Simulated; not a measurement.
Energy difference R1 + R2 → 2 P1, each structure at its B3LYP-D3(BJ)/def2-TZVP stationary point, reached from a drawn start (curvature not checked).
P1, BHO2 (SMILES O=BO) (charge 0, multiplicity 1):
```xyz
4

O     -0.8050    -0.3384     0.0615
B      0.4663    -0.0741    -0.1977
O      1.6323     0.1209    -0.4639
H     -1.2937     0.2917     0.6001
```
R1, B2O3 (SMILES O=BOB=O) (charge 0, multiplicity 1):
| atom | x (Å) | y (Å) | z (Å) |
|---|---|---|---|
| O | -2.3447 | -0.4021 | -0.5043 |
| B | -1.2346 | -0.0124 | -0.2394 |
| O | -0.0343 | 0.4611 | 0.0538 |
| B | 1.2271 | 0.1135 | 0.2512 |
| O | 2.3866 | -0.1602 | 0.4387 |
R2: H2O (SMILES O), charge 0, multiplicity 1.

P less R. No zero-point or thermal terms. One arrangement of each flexible species, with no search for the lowest.

Correlated levels freeze the cores.

Codes used: the program with Gaussian orbitals. Each number belongs to the level named beside it.

Question: What is the computed reaction energy (SCS-MP2/cc-pVTZ)?

Answer: -255 meV

Question: Give the reaction energy at the level wB97X-V/def2-TZVPP.

Answer: -291 meV

Question: What reaction energy does BLYP/def2-TZVPP give?

Answer: -273 meV
